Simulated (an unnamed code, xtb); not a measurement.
Stretching the Se1–H2 bond in FHSe (SMILES F[SeH]) (multiplicity 1 held, fragments rigid). Energies count from the point at 1.478 Å.
Geometry at that point (charge 0, multiplicity 1):
```tsv
atom	x (Å)	y (Å)	z (Å)
Se	-0.1156	-0.2234	0.2595
H	-0.8996	-0.9550	-0.7575
F	0.5367	0.9499	-0.8963
```

```tsv
level	energy at R = 4.729 Å (eV)	cost
GFN2-xTB	3.569	-
R-HF/cc-pVTZ	7.522	-
U-HF/cc-pVTZ	2.431	-
R-PBE/cc-pVTZ	4.693	×1
U-PBE/cc-pVTZ	3.321	-
R-r2SCAN/cc-pVTZ	5.113	×2
U-r2SCAN/cc-pVTZ	3.378	-
R-B3LYP/cc-pVTZ	5.232	×0.8
U-B3LYP/cc-pVTZ	3.372	-
R-wB97X-V/cc-pVTZ	6.732	×2
U-wB97X-V/cc-pVTZ	3.410	-
R-MP2/cc-pVTZ	4.054	-
U-MP2/cc-pVTZ	3.298	-
R-SCS-MP2/cc-pVTZ	3.441	-
U-SCS-MP2/cc-pVTZ	3.369	-
R-CCSD/cc-pVTZ	4.009	-
U-CCSD/cc-pVTZ	3.361	-
R-CCSD(T)/cc-pVTZ	3.005	×3
U-CCSD(T)/cc-pVTZ	3.377	-
CASSCF(4,3)/cc-pVTZ	3.036	-
SC-NEVPT2 on CASSCF(4,3)/cc-pVTZ	3.256	-
FIC-NEVPT4(SD) on CASSCF(4,3)/cc-pVTZ	3.361	-
FIC-MRCISD on CASSCF(4,3)/cc-pVTZ	3.351	-
FIC-MRCISD+Q on CASSCF(4,3)/cc-pVTZ	3.383	-
```

The rows run from 2.431 (U-HF/cc-pVTZ) to 7.522 eV (R-HF/cc-pVTZ). In cc-pVTZ the value moves U-HF 2.431, U-MP2 3.298, U-CCSD 3.361, U-CCSD(T) 3.377, a shift of 0.945 from U-HF to U-CCSD(T). The 4 U-functionals in cc-pVTZ without D3 or D4 span 0.089, from U-PBE to U-wB97X-V. At this length restricted coupled cluster breaks down: R-CCSD ends too high (4.009 eV) and R-CCSD(T) too low (3.005 eV), against 3.377 eV from U-CCSD(T) and 3.383 eV from FIC-MRCISD+Q, which is a failure of the method on a closed-shell reference and not the bond's true energy.

Restricted levels (R-, RO-) in cc, def2 and unpolarised 6-31G sets keep to the state of the molecule at rest. U- levels take the lowest unrestricted solution at each point, which mixes spins at long bonds. Active spaces are followed from a long bond inwards. Curves can end on different states.

Frozen-core correlation. Filled d and f shells under p-block atoms count as core.

Doubts at one or more of the structures used: a restricted determinant that unrestricted orbitals would lower (R-HF/cc-pVTZ, R-PBE/cc-pVTZ, R-r2SCAN/cc-pVTZ, R-B3LYP/cc-pVTZ, R-wB97X-V/cc-pVTZ, R-MP2/cc-pVTZ, R-SCS-MP2/cc-pVTZ, R-CCSD/cc-pVTZ, R-CCSD(T)/cc-pVTZ); a spin-contaminated determinant (U-HF/cc-pVTZ, U-PBE/cc-pVTZ, U-r2SCAN/cc-pVTZ, U-B3LYP/cc-pVTZ, U-wB97X-V/cc-pVTZ, U-MP2/cc-pVTZ, U-SCS-MP2/cc-pVTZ, U-CCSD/cc-pVTZ, U-CCSD(T)/cc-pVTZ); other coupled-cluster roots lie near (R-CCSD/cc-pVTZ, R-CCSD(T)/cc-pVTZ); active orbitals that take no part (CASSCF(4,3)/cc-pVTZ, SC-NEVPT2 on CASSCF(4,3)/cc-pVTZ, FIC-NEVPT4(SD) on CASSCF(4,3)/cc-pVTZ, FIC-MRCISD on CASSCF(4,3)/cc-pVTZ, FIC-MRCISD+Q on CASSCF(4,3)/cc-pVTZ).

Programs: unnamed code (Gaussian basis) for Hartree–Fock, density functionals and correlated methods; xtb for the GFN methods.  The GFN methods have no spin term and hold the electronic entropy of 300 K.

Costs are rough ratios of core time to R-PBE/cc-pVTZ (about 1.7 s over the structures, on one shared machine); a dash marks a level with no comparable run of its own.

The unnamed code is an electronic-structure program.
